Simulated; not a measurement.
Values are calculated unless marked as measured or tabulated.
All-electron atom: Zn4+ in [Ne] 3s1 3p6 3d8 4p1 (not the ground configuration).

Level of theory: non-relativistic Kohn-Sham, r2SCAN, spin-polarised, spherical densities, point nucleus; open shells are filled with parallel spins first; meta-GGA in the generalised Kohn-Sham scheme (a radial shooting solver on a logarithmic mesh with Libxc functionals).

Energy parts (hartree):
total: -1768.87794
kinetic: 1767.76109
electron-nucleus: -4162.87809
Hartree: 694.49555
exchange-correlation: -68.25649

Orbitals (lengths in bohr, moments of r in powers of bohr; r(max) is where P^2 peaks; r(90%) holds 90 % of the orbital's charge):
| orbital | occ. | eigenvalue (hartree) | r(max) | r(90%) |
|---|---|---|---|---|
| 1s up | 1 | -349.8287 | 0.03371 | 0.0910 |
| 1s down | 1 | -349.7976 | 0.03372 | 0.0910 |
| 2s up | 1 | -45.13663 | 0.1923 | 0.355 |
| 2s down | 1 | -45.03980 | 0.1923 | 0.354 |
| 2p up | 3 | -40.08337 | 0.1535 | 0.326 |
| 2p down | 3 | -39.99994 | 0.1535 | 0.325 |
| 3s up | 1 | -7.72045 | 0.5901 | 1.000 |
| 3s down | 0 | -7.48313 | 0.5922 | 1.01 |
| 3p up | 3 | -6.06995 | 0.5873 | 1.05 |
| 3p down | 3 | -5.84009 | 0.5897 | 1.06 |
| 3d up | 5 | -3.25204 | 0.5411 | 1.20 |
| 3d down | 3 | -3.03955 | 0.5437 | 1.22 |
| 4p up | 1 | -1.59097 | 1.815 | 2.93 |
| 4p down | 0 | -1.45869 | 1.834 | 2.99 |

The highest occupied level is 4p up at -43.293 eV. The configuration is held as typed, so some empty levels lie below it. Spin moment in Bohr magnetons: 4. Virial ratio -V/T = 2.00063. Summed over all electrons, <r^2> = 14.22 bohr^2, which gives a Langevin (diamagnetic) susceptibility term of -11.3 x 10^-6 cm^3/mol. The electron density at the nucleus is 1.834e+04 e/bohr^3.

Run time: the calculation behind this took 0.11 s on one thread (processor not recorded).
